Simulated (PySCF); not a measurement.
**`[H][Al]([H])([H])<-[N](C)(C)C`, C$_{3}$H$_{12}$AlN**

Cartesian coordinates in Å; atom numbers follow the order of the lines, from 1:
```xyz
17

Al    0.0207    0.0146   -1.8973
N    -0.0011   -0.0015    0.1486
C     0.6368    1.2158    0.6196
C    -1.3850   -0.0578    0.5873
C     0.7288   -1.1720    0.6037
H     0.6630    1.2658    1.7130
H     0.0914    2.0742    0.2285
H     1.6531    1.2547    0.2283
H    -1.9183    0.8013    0.1808
H    -1.8454   -0.9608    0.1875
H    -1.4679   -0.0573    1.6792
H     0.2604   -2.0635    0.1871
H     1.7498   -1.1196    0.2270
H     0.7450   -1.2434    1.6963
H     1.5791    0.0508   -2.1130
H    -0.7848    1.3470   -2.1285
H    -0.7253   -1.3481   -2.1481
```

Level of theory: GIAO BHandHLYP/def2-SVP magnetisability, rotational g tensor and spin-rotation constants, non-relativistic, gas phase in PySCF 2.14.0. Geometry: GFN2-xTB.

Q: Give the nuclear spin-rotation constants along the inertial axes (H = +C I·J) beside the isotropic shieldings.

A: Rotational constants 4.6659, 2.8243, 2.8242 GHz. A star marks the isotopologue with that one atom substituted, in its own axes.
```tsv
atom	isotope	Caa (kHz)	Cbb (kHz)	Ccc (kHz)	mean (kHz)	σ (ppm)
Al1	27Al	2.366	1.535	1.535	1.812	455.9
N2	14N	0.185	0.087	0.087	0.120	247.6
H6	1H	0.162	-0.333	-0.333	-0.168	30.1
H7	1H	-0.459	-0.121	-0.121	-0.234	29.3
H8	1H	-0.454	-0.123	-0.123	-0.233	29.3
H9	1H	-0.451	-0.124	-0.124	-0.233	29.3
H10	1H	-0.462	-0.121	-0.121	-0.234	29.3
H11	1H	0.162	-0.333	-0.333	-0.168	30.1
H12	1H	-0.453	-0.123	-0.123	-0.233	29.3
H13	1H	-0.462	-0.121	-0.121	-0.235	29.3
H14	1H	0.162	-0.333	-0.333	-0.168	30.1
H15	1H	-0.320	-0.079	-0.079	-0.160	28.1
H16	1H	-0.320	-0.079	-0.079	-0.159	28.1
H17	1H	-0.320	-0.079	-0.079	-0.160	28.1
C3	13C*	0.856	0.345	0.527	0.576	151.5
```
Where two moments of inertia are equal or nearly so, the constants along those axes are given as their average.
For the geometry as given, no vibrational averaging.

Time and hardware: the PySCF run behind this (17 atoms in its input) needed 17 s on one thread of Arm Neoverse V1, with a peak memory of 0.55 GiB. The host was shared, so the time is rough.
